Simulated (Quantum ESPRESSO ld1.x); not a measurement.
The run below uses ld1.x (Quantum ESPRESSO 7.5).

```
 &input
    atom='Cf',
    iswitch=1,
    rel=1,
    dft='REVPBE',
    config='[Xe] 4f14 5d10',
    verbosity='high',
    prefix='ld1',
    max_out_wfc=37,
    file_charge='ld1.rho',
 /
```

It prints:

```
     Program LD1 v.7.5 starts

     --------------------------- All-electron run ----------------------------

     scalar relativistic calculation

     atomic number is 98.00
     dft =REVPBE   lsd =0 sic =0 latt =0  beta=0.20 tr2=1.0E-14
     Exchange-correlation= REVPBE
                           (   1   4   4   4   0   0   0)
     mesh =2149 r(mesh) =  99.38811 a.u. xmin = -8.00 dx = 0.00800
     1 Ry =  13.60569312 eV, c = 137.03599908

     n l     nl                  e(Ry)          e(Ha)          e(eV)
     1 0     1S 1( 2.00)  -10016.155574251   -5008.077787126-136276.7390154
     2 0     2S 1( 2.00)   -1945.463485609    -972.731742804 -26469.3791672
     2 1     2P 1( 6.00)   -1580.436418123    -790.218209061 -21502.9329054
     3 0     3S 1( 2.00)    -524.862998344    -262.431499172  -7141.1248871
     3 1     3P 1( 6.00)    -425.125547291    -212.562773646  -5784.1277352
     4 0     4S 1( 2.00)    -161.734126849     -80.867063425  -2200.5048974
     4 1     4P 1( 6.00)    -129.201649904     -64.600824952  -1757.8779996
     3 2     3D 1(10.00)    -347.680874113    -173.840437056  -4730.4392779
     5 0     5S 1( 2.00)     -60.173519332     -30.086759666   -818.7024382
     5 1     5P 1( 6.00)     -49.430757349     -24.715378675   -672.5397153
     4 2     4D 1(10.00)     -99.669420157     -49.834710078  -1356.0715444
     4 3     4F 1(14.00)     -69.524209161     -34.762104581   -945.9250545
     5 2     5D 1(10.00)     -38.812615927     -19.406307963   -528.0725416

     final scf error:  4.1E-16 reached in  33 iterations

     Etot =  -65642.159217 Ry,  -32821.079609 Ha, -893107.074240 eV

     Ekin =   79789.055668 Ry,   39894.527834 Ha, 1085585.405992 eV
     Encl = -166004.669999 Ry,  -83002.335000 Ha,-2258608.596994 eV
     Eh   =   21601.157507 Ry,   10800.578753 Ha,  293898.720140 eV
     Exc  =   -1027.702393 Ry,    -513.851196 Ha,  -13982.603378 eV

     normalization and overlap integrals

     s(1S/1S) =  1.000000  <r> =   0.0124  <r2> =    0.0002  r(max) =   0.0072
     s(1S/2S) = -0.063828
     s(1S/3S) = -0.027739
     s(1S/4S) = -0.014236
     s(1S/5S) = -0.007492
     s(2S/2S) =  1.000000  <r> =   0.0519  <r2> =    0.0032  r(max) =   0.0438
     s(2S/3S) = -0.018524
     s(2S/4S) = -0.009028
     s(2S/5S) = -0.004691
     s(2P/2P) =  1.000000  <r> =   0.0494  <r2> =    0.0030  r(max) =   0.0382
     s(2P/3P) = -0.013628
     s(2P/4P) = -0.006359
     s(2P/5P) = -0.003227
     s(3S/3S) =  1.000000  <r> =   0.1341  <r2> =    0.0206  r(max) =   0.1238
     s(3S/4S) = -0.006759
     s(3S/5S) = -0.003364
     s(3P/3P) =  1.000000  <r> =   0.1400  <r2> =    0.0228  r(max) =   0.1289
     s(3P/4P) = -0.005464
     s(3P/5P) = -0.002655
     s(4S/4S) =  1.000000  <r> =   0.2881  <r2> =    0.0936  r(max) =   0.2756
     s(4S/5S) = -0.002503
     s(4P/4P) =  1.000000  <r> =   0.3132  <r2> =    0.1113  r(max) =   0.2985
     s(4P/5P) = -0.002029
     s(3D/3D) =  1.000000  <r> =   0.1278  <r2> =    0.0191  r(max) =   0.1055
     s(3D/4D) = -0.004016
     s(3D/5D) = -0.001821
     s(5S/5S) =  1.000000  <r> =   0.5782  <r2> =    0.3728  r(max) =   0.5571
     s(5P/5P) =  1.000000  <r> =   0.6447  <r2> =    0.4644  r(max) =   0.6182
     s(4D/4D) =  1.000000  <r> =   0.3235  <r2> =    0.1202  r(max) =   0.3009
     s(4D/5D) = -0.001564
     s(4F/4F) =  1.000000  <r> =   0.3133  <r2> =    0.1139  r(max) =   0.2564
     s(5D/5D) =  1.000000  <r> =   0.7163  <r2> =    0.5767  r(max) =   0.6805

     ------------------------ End of All-electron run ------------------------
```

Run on one thread of a shared host, so times are rough (Intel(R) Xeon(R) Processor @ 2.60GHz): 0.78 s of CPU time, 0.82 s wall, 33 iterations on 2149 mesh points.
